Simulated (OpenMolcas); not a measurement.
An OpenMolcas run meant for Ac II (ANO-RCC-VDZP, X2C; inactive shells 1s 2s 2p 3s 3p 3d 4s 4p 4d 4f 5s 5p 5d 6s 6p; intended active space 2 electrons in 6 orbitals (6d 7s)). One step of its input:

```
&CASPT2
Multistate=12 1 2 3 4 5 6 7 8 9 10 11 12
Frozen=20 19
IPEA=0.25
Shift=3.0
MaxIter=60
WThr=0.0 0.3 0.05
PrWF=0.5
NoMix
```

The run finished. Its levels beside those of a sound run (SS-CASPT2, IPEA 0.25 Eh, imaginary shift 0.1 Eh (closed shells correlated: 6s 6p)), in cm-1 above each run's lowest level:

```json
{"Level": "7s2 1S0", "This run": "0.0", "Usual run": "0.0"}
{"Level": "6d 7s 3D1", "This run": "4591", "Usual run": "4955"}
{"Level": "6d 7s 3D2", "This run": "5384", "Usual run": "5686"}
{"Level": "6d 7s 3D3", "This run": "7518", "Usual run": "7881"}
{"Level": "6d 7s 1D2", "This run": "9323", "Usual run": "9196"}
{"Level": "6d2 3F2", "This run": "13360", "Usual run": "13620"}
{"Level": "6d2 3F3", "This run": "14852", "Usual run": "15140"}
```

Question: Which setting is unsound, and how much does it matter here?

Answer: The level shift is far above the usual 0.1 to 0.3 hartree and damps the second-order energy. Against the sound run the excited levels shown move by 280 cm-1 on average and by 360 cm-1 at most.

CASPT2 does not keep the components of a term degenerate, so their means are used; among the terms shown or strongly mixed into the levels shown the widest spread is 130 cm-1 (6d2 3F, the sound run). Some high roots are left out of the spin-orbit mixing, which shifts the levels that they would mix with. Configurations are named by rounded mean occupations; where the s occupation lies near a half they are strongly mixed, a name can repeat and a true partner stay unpaired. A single d shell beside an s shell can misplace configurations of different d count against each other. Levels of configurations outside the active space are missing.

Cost: of two timed runs behind this, the shorter took 3.5 s of wall time and the longer 3.6 s, on one thread (processor not recorded). Launch command: `OMP_NUM_THREADS=1 MOLCAS_MEM=2252 MOLCAS_PROJECT=a pymolcas a.inp > a.log`.
